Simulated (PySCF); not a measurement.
Cartesian coordinates in Å; atom numbers follow the order of the lines, from 1:
```xyz
12

Rh    0.0842   -0.1390   -0.3691
P     0.1280   -0.1185    2.1061
H     0.5584    1.2322    2.2944
H    -1.2412    0.2277    2.3352
C     0.0403   -0.1129   -2.2966
O     0.0054   -0.0785   -3.4323
C     2.0286   -0.2129   -0.2177
O     3.1618   -0.2524   -0.1139
C    -0.8826    1.5173   -0.1349
O    -1.4615    2.4864    0.0261
C    -0.8689   -1.8290   -0.1509
O    -1.4371   -2.8030    0.0044
```

Geometry: PBE0-D3(BJ)/def2-SVP; GIAO shifts from PySCF 2.14, gas phase, scalar relativity only through the core potential, averaged over equivalent atoms.

At B3LYP/pcSseg-1 (def2-TZVP on Rh) (210 basis functions, 110 s wall time on 1 thread of an Intel Xeon, shared host):
```tsv
atoms	δ (ppm)
P2	-211.7
H3/H4	2.23
C5/C7/C9/C11	211.2
O6/O8/O10/O12	430.9
```

Chemical shifts δ = σref − σ; $^{31}$P (σref 297.42) vs H3PO4; TMS for $^{1}$H (σref 31.38) and $^{13}$C (σref 179.24); H2O for $^{17}$O (σref 334.04), all at this level.

Q: What do these become at PBE0/pcSseg-1 (def2-TZVP on Rh)?

A: 
```json
{"atoms": "P2", "δ at PBE0/pcSseg-1 (def2-TZVP on Rh)": "-232.6", "change": "-20.9"}
{"atoms": "H3/H4", "δ at PBE0/pcSseg-1 (def2-TZVP on Rh)": "2.27", "change": "+0.04"}
{"atoms": "C5/C7/C9/C11", "δ at PBE0/pcSseg-1 (def2-TZVP on Rh)": "211.5", "change": "+0.3"}
{"atoms": "O6/O8/O10/O12", "δ at PBE0/pcSseg-1 (def2-TZVP on Rh)": "429.8", "change": "-1.1"}
```

References, each an isolated molecule treated in the same way: $^{31}$P (σref 310.13) vs H3PO4; $^{1}$H (σref 31.27), $^{13}$C (σref 184.41) against TMS; H2O for $^{17}$O (σref 334.56).

The largest change is at P2 (phosphorus bonded to Rh, 2 H). Cost: 210 basis functions, 3.4 min wall time (2.5 min CPU) on 1 thread of an Intel Xeon, shared host.

Rh is described by an effective core potential, so it has no shielding of its own here; spin–orbit effects on the atoms bonded to it, which can be large, are absent, and the values of these neighbours are rough. The averaged O atoms aren't alike in the static structure (σ from -106 to -87 ppm); the average presumes fast exchange among these sites. Unscaled 17O shifts of doubly bonded oxygen tend to come out too high, by tens of ppm or more. Experimental scales use liquid or dissolved standards, which lie at an offset from isolated H2O (liquid H2O: subtract about 36 ppm) and H3PO4.
